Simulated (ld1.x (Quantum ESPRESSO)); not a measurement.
**How hard is this Ac TM potential?**

| Item | Value |
| --- | --- |
| Element | Ac |
| Generator | ld1.x (Quantum ESPRESSO) 7.5 |
| Type | norm-conserving Troullier–Martins (Kleinman–Bylander form) |
| Functional | PW91 |
| Relativity | scalar-relativistic |
| Frozen core | [Xe] 4f14 5d10 |
| Valence charge | 11 |
| Reference configuration | 6s2 6p6 6d1 7s2 7p0 |
| Partial waves | 6s (bound): rc 2.25 bohr; 6p (bound): rc 2.25 bohr; 5f channel at -0.15 Ry: rc 2.35 bohr; 6d (bound): rc 2.70 bohr |
| Local potential | the d channel |
| Core correction | Bessel-smoothed model core inside 2.30 bohr |

Occupied shells without a wave of their own: 7s. They enter only through the test configuration that unscreens the potential, and ld1.x also counts them in the model core charge.

The pseudo-atom Hamiltonian at the reference potential is diagonalised in spherical Bessel functions j_l(qr) that vanish at 20 bohr, with q² up to the cutoff. All-electron valence levels (Ry): 6s -2.9876, 7s -0.2928, 6p -1.4816, 7p -0.0896, 6d -0.1682.

**Question.** How do the lowest levels (Ry) of each channel move with the cutoff, and are there ghosts?

**Answer.**

```
cutoff (Ry)     s #1     s #2     s #3     p #1     p #2    p #3    f #1     d #1  Σ f·Δε (mRy)
          8  -2.8812  -0.3145  -0.0106  -1.4344  -0.0879  0.0535  0.0891  -0.1674         507.6
         12  -2.9626  -0.3180  -0.0110  -1.4510  -0.0885  0.0533  0.0890  -0.1677         237.6
         18  -2.9771  -0.3193  -0.0112  -1.4771  -0.0901  0.0526  0.0888  -0.1682          48.8
         25  -2.9809  -0.3194  -0.0112  -1.4798  -0.0902  0.0525  0.0876  -0.1682          25.0
         30  -2.9853  -0.3196  -0.0112  -1.4803  -0.0903  0.0525  0.0822  -0.1682          13.0
         40  -2.9872  -0.3197  -0.0112  -1.4814  -0.0903  0.0525  0.0220  -0.1682           2.0
         50  -2.9874  -0.3197  -0.0112  -1.4816  -0.0903  0.0525  0.0027  -0.1682           0.7
         60  -2.9876  -0.3197  -0.0112  -1.4816  -0.0903  0.0525  0.0010  -0.1682           0.2
        400  -2.9876  -0.3197  -0.0112  -1.4816  -0.0903  0.0525  0.0009  -0.1682           0.0
```

Result: no extra level below or beside the all-electron valence levels (s, p, f, d tested); 10 mRy is reached at 35 Ry and 1 mRy at 50 Ry.

The potential misses its own reference levels by up to 0.4 eV. ld1.x takes every shell without a wave as core, so the model core holds the 7s electrons as well and exchange and correlation see them twice. This cancels in the reference configuration, but the file is broken for other ones, and its errors say nothing about a proper core correction. Its largest configuration-test error is -2576 meV.

Time and hardware: the calculation behind this needed 4.1 s of wall time on one thread (processor not recorded).
